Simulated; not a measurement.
Results of a calculation; reference values are marked as such.
Nb IV, 38 electrons, occupied as [Ar] 3d10 4s1.5 4p6 4d2.5 (fractional occupations, a model configuration).

Code: a radial shooting solver on a logarithmic mesh with Libxc functionals. Model: Dirac Kohn-Sham, LDA (Slater exchange, Perdew-Zunger correlation), spin-unpolarised, spherical densities, finite nucleus; open shells fill j = l - 1/2 first; Fermi nuclear charge, rms radius 4.324 fm.

Energy parts (hartree):
part                       energy
total                 -3813.23826
kinetic                3946.04344
electron-nucleus      -9167.53911
Hartree                1521.99857
exchange-correlation   -113.74117

Orbitals (lengths in bohr, moments of r in powers of bohr; r(90%) holds 90 % of the orbital's charge):
| orbital | occ. | eigenvalue (hartree) | <r^2> | r(90%) |
|---|---|---|---|---|
| 1s1/2 | 2 | -691.1304 | 0.001761 | 0.0647 |
| 2s1/2 | 2 | -97.74550 | 0.02945 | 0.244 |
| 2p1/2 | 2 | -89.87192 | 0.02227 | 0.220 |
| 2p3/2 | 4 | -86.35802 | 0.02364 | 0.226 |
| 3s1/2 | 2 | -17.31374 | 0.2259 | 0.657 |
| 3p1/2 | 2 | -14.34691 | 0.2247 | 0.665 |
| 3p3/2 | 4 | -13.77659 | 0.2355 | 0.681 |
| 3d3/2 | 4 | -8.51598 | 0.2240 | 0.692 |
| 3d5/2 | 6 | -8.40964 | 0.2275 | 0.697 |
| 4s1/2 | 1.5 | -3.31600 | 1.475 | 1.66 |
| 4p1/2 | 2 | -2.47591 | 1.774 | 1.84 |
| 4p3/2 | 4 | -2.39269 | 1.854 | 1.88 |
| 4d3/2 | 2.5 | -1.16409 | 3.323 | 2.59 |
| 4d5/2 | 0 | -1.15511 | 3.368 | 2.61 |
| 5s1/2 | 0 | -0.95659 | 8.467 | 3.92 |
| 5p1/2 | 0 | -0.74929 | 11.05 | 4.50 |
| 5p3/2 | 0 | -0.73496 | 11.42 | 4.57 |
| 5d3/2 | 0 | -0.44765 | 21.69 | 6.34 |
| 5d5/2 | 0 | -0.44586 | 21.87 | 6.36 |
| 4f5/2 | 0 | -0.36986 | 18.42 | 6.11 |
| 4f7/2 | 0 | -0.36981 | 18.42 | 6.11 |

The highest occupied level is 4d3/2 at -31.677 eV. The density falls to 0.001 e/bohr^3 at r = 3.33 bohr. The electron density at the nucleus is 8.207e+04 e/bohr^3.

Run time: the run behind this took 0.11 s of wall time on one thread (processor not recorded).
